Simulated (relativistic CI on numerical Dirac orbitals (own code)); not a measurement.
Radial Dirac CI calculation of Ta⁺.

Command:

```sh
python run_levels.py task.json out
```

Input:

```
atom Ta  Z=73  charge=1  electrons=72
nucleus A=181  rms_radius_fm=5.3507
hamiltonian dirac-coulomb  breit=off  qed=off  c_scale=2
orbitals kli  potential=per-configuration
slater_scale 1
correlation none
mixing on
grid step=0.0125 r_max=129.7
scf mixing=0.4 start=green max_iterations=150 tolerance=2e-08 node_fill=0.05
configurations
  [Xe] 4f14 5d3 6s
  [Xe] 4f14 5d2 6s2
  [Xe] 4f14 5d4
  [Xe] 4f14 5d3 6p
  [Xe] 4f14 5d 6s2 6p
end
```

Output:

```
SCF 1: [Xe] 4f14 5d3 6s
 iter      energy (Ha)   residual   last orbital (Ha)
    1    -14961.993831   2.80e+00     -0.76547
    2    -14980.899572   4.27e-01     -0.51209
    3    -14981.365125   1.72e-01     -0.46750
    4    -14981.470159   7.75e-02     -0.46937
    5    -14981.467144   3.02e-02     -0.46315
    6    -14981.473243   1.17e-02     -0.46540
    7    -14981.473296   1.15e-02     -0.46460
    8    -14981.471897   1.91e-04     -0.46352
    9    -14981.471898   1.97e-04     -0.46352
   10    -14981.471877   2.56e-06     -0.46348
   11    -14981.471878   1.85e-06     -0.46348
   12    -14981.471877   1.64e-07     -0.46348
   13    -14981.471877   4.83e-08     -0.46348
   14    -14981.471877   1.23e-08     -0.46348
SCF 2: [Xe] 4f14 5d2 6s2
 iter      energy (Ha)   residual   last orbital (Ha)
    1    -14963.161749   2.70e+00     -0.76547
    2    -14980.818772   4.44e-01     -0.52853
    3    -14981.301471   1.69e-01     -0.48835
    4    -14981.407186   8.35e-02     -0.49211
    5    -14981.396103   4.97e-02     -0.48667
    6    -14981.408769   1.44e-02     -0.49034
    7    -14981.407665   4.62e-03     -0.48903
    8    -14981.406996   1.10e-04     -0.48872
    9    -14981.406998   6.30e-05     -0.48871
   10    -14981.406989   1.39e-06     -0.48871
   11    -14981.406989   1.96e-07     -0.48871
   12    -14981.406989   6.42e-08     -0.48871
   13    -14981.406989   2.72e-09     -0.48871
SCF 3: [Xe] 4f14 5d4
 iter      energy (Ha)   residual   last orbital (Ha)
    1    -14960.662285   2.86e+00     -1.50263
      ... 25 steps not shown
SCF 5: [Xe] 4f14 5d 6s2 6p
 iter      energy (Ha)   residual   last orbital (Ha)
    1    -14964.211337   2.55e+00     -0.50741
    2    -14980.563288   4.35e-01     -0.39240
    3    -14981.064416   1.68e-01     -0.38463
    4    -14981.166279   8.86e-02     -0.39908
    5    -14981.152760   5.91e-02     -0.39873
    6    -14981.168492   5.99e-03     -0.40149
    7    -14981.167651   1.39e-04     -0.40111
    8    -14981.167655   6.73e-05     -0.40116
    9    -14981.167663   4.39e-05     -0.40117
   10    -14981.167655   5.35e-06     -0.40117
   11    -14981.167655   3.83e-06     -0.40117
   12    -14981.167656   3.92e-09     -0.40117
orbital energies (Ha): 4f5/2 -1.5029  4f7/2 -1.4837  5s -2.6293  5p1/2 -1.7509  5p3/2 -1.6850  5d3/2 -0.4841  5d5/2 -0.4782  6s -0.4635
configuration averages (Ha): Dirac-Coulomb, Breit, QED
  5d3 6s                      -14981.471877    0.000000    0.000000
  5d2 6s2                     -14981.406989    0.000000    0.000000
  5d4                         -14981.475427    0.000000    0.000000
  5d3 6p                      -14981.339317    0.000000    0.000000
  5d 6s2 6p                   -14981.167656    0.000000    0.000000
levels: no., configuration, term, J, E (cm-1), weight
   1 5d4                    5D   0                0.0  0.98
   2 5d4                    5D   1              126.9  0.99
   3 5d4                    5D   2              360.5  1.00
   4 5d4                    5D   3              677.7  1.00
   5 5d3 6s                 5F   1              965.2  1.00
   6 5d4                    5D   4             1061.9  0.99
   7 5d3 6s                 5F   2             1198.2  1.00
   8 5d3 6s                 5F   3             1542.7  1.00
   9 5d3 6s                 5F   4             1990.7  1.00
  10 5d3 6s                 5F   5             2531.3  1.00
  11 5d4                    3P   0             5090.4  0.59
  12 5d4                    3P   1             5560.5  0.59
  13 5d4                    3P   2             6430.6  0.57
  14 5d4                    3F   2             8462.0  0.60
lowest total energy -14981.562367 Ha
end: converged
```

Against the reference input this run has: Breit term off, speed of light × 2, QED terms off. The reference run ends at -15588.900982 Ha with Breit and QED terms. With a changed speed of light or nuclear radius the levels are not those of the real ion, and the QED model is not rescaled.

With so few configurations and no correlation, terms lie too far apart (by 10 to 50 % or more near neutrality), their order can be wrong, and levels of other configurations are missing. Terms and fine structure of an open d or f shell near neutrality can be off by tens of per cent either way.
